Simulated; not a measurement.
The numbers below are computed, except where a source is named.
All-electron atom: Es21+ in [Xe] 4f14 5d10.

Code: a radial shooting solver on a logarithmic mesh with Libxc functionals. Model: scalar-relativistic Kohn-Sham, PBE, spin-polarised, spherical densities, finite nucleus; Fermi nuclear charge, rms radius 5.85 fm (estimated from 0.836 A^(1/3) + 0.57 fm).

Energy parts (hartree):
| part | energy |
|---|---|
| total | -33652.1379 |
| kinetic | 40923.0583 |
| electron-nucleus | -85034.0556 |
| Hartree | 10979.9588 |
| exchange-correlation | -521.0994 |

Orbitals (lengths in bohr, moments of r in powers of bohr; <r^-3> diverges for s and p1/2; r(max) is where P^2 peaks):
orbital  occ.  eigenvalue (hartree)      <r^2>  <r^-3>    r(max)       <r^4>
1s          2             -5125.206  0.0002114       -  0.007065   1.312e-07
2s          2             -1000.493   0.003125       -   0.04297  0.00001729
2p          6             -811.4152   0.002917   65320   0.03757  0.00001707
3s          2             -271.4522    0.02004       -    0.1223   0.0006071
3p          6             -219.8248    0.02217   16320    0.1269   0.0007691
3d         10             -179.9559    0.01859    1686    0.1042   0.0006003
4s          2             -84.61580    0.09073       -    0.2710     0.01173
4p          6             -67.75143     0.1080    4487    0.2931     0.01688
4d         10             -52.54083     0.1164   429.8    0.2954     0.02060
4f         14             -37.11916     0.1097   99.47    0.2524     0.02064
5s          2             -32.00772     0.3581       -    0.5484      0.1763
5p          6             -26.38978     0.4454    1244    0.6090      0.2744
5d         10             -20.86888     0.5500   109.4    0.6670      0.4270

The highest occupied level is 5d at -567.87 eV. For comparison, the ionisation energy in NIST's Atomic Spectra Database is 576 eV (theoretical). In exact Kohn-Sham theory the highest level is minus the ionisation energy, but local and semilocal functionals leave it too shallow, through self-interaction and a potential that decays too fast; potentials with the right tail come closer. Summed over all electrons, <r^2> = 12.80 bohr^2, which gives a Langevin (diamagnetic) susceptibility term of -10.1 x 10^-6 cm^3/mol. The electron density at the nucleus is 1.255e+07 e/bohr^3 (large components only). The density falls to 0.001 e/bohr^3 at r = 1.69 bohr.

Beside tabulated values, note that scalar-relativistic runs lack spin-orbit coupling.

Timing: the calculation behind this took 0.3 s of wall time on one thread (processor not recorded).
